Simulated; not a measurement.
**What each rung costs, and what it gives**

Saddle point of CH5AlOS, singlet (CH₅AlOS ([CH3][Al]([OH])[SH]) → CH₃AlS ([CH3][Al][S]) + H₂O (still joined by a long Al–O bond); bonds formed: O2–H4; bonds broken: S3–H4; bonds weakened to dative contacts: Al1–O2), PBE0-D4/def2-TZVP structure:

```
atom    x (Å)    y (Å)    z (Å)
 Al1  -0.3534  -0.0018  -0.4737
  O2  -0.5352  -1.6256   0.4265
  S3  -1.9803  -0.5283  -1.6620
  H4  -1.4216  -1.6107  -0.3305
  C5   1.0536   1.2016   0.0857
  H6  -0.7827  -1.7647   1.3458
  H7   0.8833   1.5591   1.1054
  H8   1.1124   2.0726  -0.5699
  H9   2.0239   0.6978   0.0726
```

Barriers are electronic and count from the start structure reached by relaxing down the imaginary mode.

Computed with an electronic-structure code (basis: as named in each row); correlated methods freeze the cores. B3LYP uses VWN-RPA correlation. Extrapolation: Hartree–Fock as exp(−7.88 √X), correlation as X^−2.97.

Times are rough, for one single point on 4 threads of a shared host (Intel Xeon Platinum 8488C).

The estimate by CCSD(T) at an estimated basis limit (MP2 extrapolated from triple and quadruple zeta, plus CCSD(T) − MP2 in triple zeta) is 37.16 kcal/mol.

| method | basis | time (s) | barrier (kcal/mol) | method less estimate |
| --- | --- | --- | --- | --- |
| HF | STO-3G | under 1 | 67.59 | 30.42 |
| PBE-D4 | STO-3G | under 1 | 31.45 | -5.71 |
| SPW92 | def2-SVP | under 1 | 22.62 | -14.54 |
| PBE-D4 | def2-SVP | under 1 | 27.61 | -9.55 |
| B3LYP-D4 | 6-31G | under 1 | 28.72 | -8.44 |
| PBE0-D4 | def2-SVP | under 1 | 31.13 | -6.03 |
| SPW92 | def2-TZVPP | 1 | 25.36 | -11.80 |
| BLYP-D4 | def2-TZVPP | 1 | 33.93 | -3.23 |
| PBE-D4 | def2-TZVPP | 2 | 30.09 | -7.08 |
| BHLYP-D4 | def2-TZVPP | 2 | 40.21 | 3.05 |
| B3LYP-D4 | def2-TZVPP | 2 | 36.27 | -0.89 |
| PBE0-D4 | def2-TZVPP | 2 | 33.40 | -3.76 |
| CCSD(T) | def2-SVP | 2 | 37.39 | 0.23 |
| r2SCAN-D4 | def2-TZVPP | 2 | 33.15 | -4.01 |
| CAM-B3LYP-D4 | def2-TZVPP | 2 | 37.70 | 0.54 |
| wB97M-V | def2-SVP | 3 | 33.93 | -3.23 |
| r2SCAN0-D4 | def2-TZVPP | 3 | 35.17 | -1.99 |
| PBE-QIDH | def2-TZVPP | 3 | 35.85 | -1.32 |
| RPA on PBE | def2-TZVPP | 3 | 38.23 | 1.07 |
| B2PLYP | def2-TZVPP | 4 | 36.73 | -0.44 |
| B97M-V | def2-TZVPP | 4 | 35.97 | -1.19 |
| wB97M-V | def2-TZVPP | 5 | 36.37 | -0.79 |
| wB97X-V | def2-TZVPP | 5 | 37.91 | 0.75 |
| MP2 | def2-QZVPP | 14 | 35.92 | -1.24 |
| CCSD(T) | def2-TZVPP | 35 | 37.90 | 0.73 |

All methods are single points on the PBE0-D4 structures.

No T1 diagnostic of these runs exceeds 0.015.

Labels in which every atom is bracketed show which atoms are joined, not bond orders.
